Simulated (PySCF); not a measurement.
Isomers of C6H10OP2, mass 160.021 u with the commonest isotopes. Method used: PBE0/pcSseg-1 in PySCF (dipole) on a GFN2-xTB geometry, gas phase. One conformer each, none proved a minimum here; rigid rotors.

Question: Order these by rotational constant A, smallest first.
A. `[CH3:1][P:2]([CH2:3][PH2:4])[c:5]1[cH:6][cH:7][cH:8][o:9]1` with C1–P2–C3–P4 179°, P2–C3–P4–H -45° and 48°, C1–P2–C5–C6 -6°
B. `[O:1]=[P:2]1([CH2:3][PH2:4])[CH:5]=[CH:6][CH2:7][CH:8]=[CH:9]1` with O1–P2–C3–P4 -61°, P2–C3–P4–H 41° and -52°, O1–P2–C5–C6 149°, C5–C6–C7–C8 -32°, C6–C7–C8–C9 32°, O1–P2–C9–C8 -149°
C. `[CH:1]#[C:2][CH2:3]/[P:4]=[P:5]/[CH2:6][CH2:7][CH2:8][OH:9]` with C2–C3–P4–P5 119°, P4–P5–C6–C7 -78°, P5–C6–C7–C8 -172°, C6–C7–C8–O9 63°, C7–C8–O9–H 58°
D. `[PH2:1][CH2:2][CH2:3][PH:4][c:5]1[cH:6][cH:7][o:8][cH:9]1` with H–P1–C2–C3 39° and -54°, P1–C2–C3–P4 59°, C2–C3–P4–C5 164°, C3–P4–C5–C6 77°

Answer: A (1601 MHz), B (1929 MHz), D (4029 MHz), C (4515 MHz).

Question: Order these by dipole moment, smallest first.
A. `[PH2:1][CH2:2][CH2:3][PH:4][c:5]1[cH:6][cH:7][o:8][cH:9]1` with H–P1–C2–C3 39° and -54°, P1–C2–C3–P4 59°, C2–C3–P4–C5 164°, C3–P4–C5–C6 77°
B. `[CH3:1][CH2:2][P:3]([PH2:4])[c:5]1[cH:6][cH:7][o:8][cH:9]1` with C1–C2–P3–P4 173°, C2–P3–P4–H 89° and -179°, C2–P3–C5–C6 60°
C. `[O:1]=[P:2]1([CH2:3][PH2:4])[CH:5]=[CH:6][CH2:7][CH:8]=[CH:9]1` with O1–P2–C3–P4 -61°, P2–C3–P4–H 41° and -52°, O1–P2–C5–C6 149°, C5–C6–C7–C8 -32°, C6–C7–C8–C9 32°, O1–P2–C9–C8 -149°
D. `[CH3:1][P:2]([CH2:3][PH2:4])[c:5]1[cH:6][cH:7][cH:8][o:9]1` with C1–P2–C3–P4 179°, P2–C3–P4–H -45° and 48°, C1–P2–C5–C6 -6°

Answer: B (0.71 D), A (1.76 D), D (2.21 D), C (5.08 D).

Question: Order these by rotational constant B, largest first.
A. `[CH3:1][P:2]([CH2:3][PH2:4])[c:5]1[cH:6][cH:7][cH:8][o:9]1` with C1–P2–C3–P4 179°, P2–C3–P4–H -45° and 48°, C1–P2–C5–C6 -6°
B. `[PH2:1][CH2:2][CH2:3][PH:4][c:5]1[cH:6][cH:7][cH:8][o:9]1` with H–P1–C2–C3 76° and 168°, P1–C2–C3–P4 34°, C2–C3–P4–C5 172°, C3–P4–C5–C6 118°
C. `[O:1]=[P:2]1([CH2:3][PH2:4])[CH:5]=[CH:6][CH2:7][CH:8]=[CH:9]1` with O1–P2–C3–P4 -61°, P2–C3–P4–H 41° and -52°, O1–P2–C5–C6 149°, C5–C6–C7–C8 -32°, C6–C7–C8–C9 32°, O1–P2–C9–C8 -149°
D. `[CH3:1][CH2:2][P:3]([PH2:4])[c:5]1[cH:6][cH:7][o:8][cH:9]1` with C1–C2–P3–P4 173°, C2–P3–P4–H 89° and -179°, C2–P3–C5–C6 60°
E. `[PH2:1][CH2:2][CH2:3][PH:4][c:5]1[cH:6][cH:7][o:8][cH:9]1` with H–P1–C2–C3 39° and -54°, P1–C2–C3–P4 59°, C2–C3–P4–C5 164°, C3–P4–C5–C6 77°
F. `[CH:1]#[C:2][CH2:3]/[P:4]=[P:5]/[CH2:6][CH2:7][CH2:8][OH:9]` with C2–C3–P4–P5 119°, P4–P5–C6–C7 -78°, P5–C6–C7–C8 -172°, C6–C7–C8–O9 63°, C7–C8–O9–H 58°

Answer: A (912.5 MHz), D (892.0 MHz), C (857.1 MHz), B (521.7 MHz), E (453.3 MHz), F (383.8 MHz).

```csv
SMILES,point group,Ia (u·Å²),Ib (u·Å²),Ic (u·Å²),κ,μa (D),μb (D),μc (D)
PCCPc1ccoc1,C1,125.42,1114.77,1129.81,-1.00,1.14,0.23,1.33
CP(CP)c1ccco1,C1,315.68,553.83,788.00,-0.43,1.51,1.28,0.99
PCCPc1ccco1,C1,127.27,968.73,1033.55,-0.98,0.12,0.81,1.96
CCP(P)c1ccoc1,C1,320.46,566.57,737.61,-0.54,0.05,0.40,0.58
O=P1(CP)C=CCC=C1,C1,261.94,589.67,659.86,-0.84,3.47,3.32,1.64
C#CC/P=P/CCCO,C1,111.92,1316.64,1345.06,-1.00,0.45,0.43,1.59
```

Cost: 6 timed runs behind this (PBE0/pcSseg-1 NMR shielding; inputs of 19 atoms) needed 43 s to 2.4 min of wall time each (median 1.7 min), on one thread of Arm Neoverse V1 (where recorded). Some hosts were shared, so the times are rough.
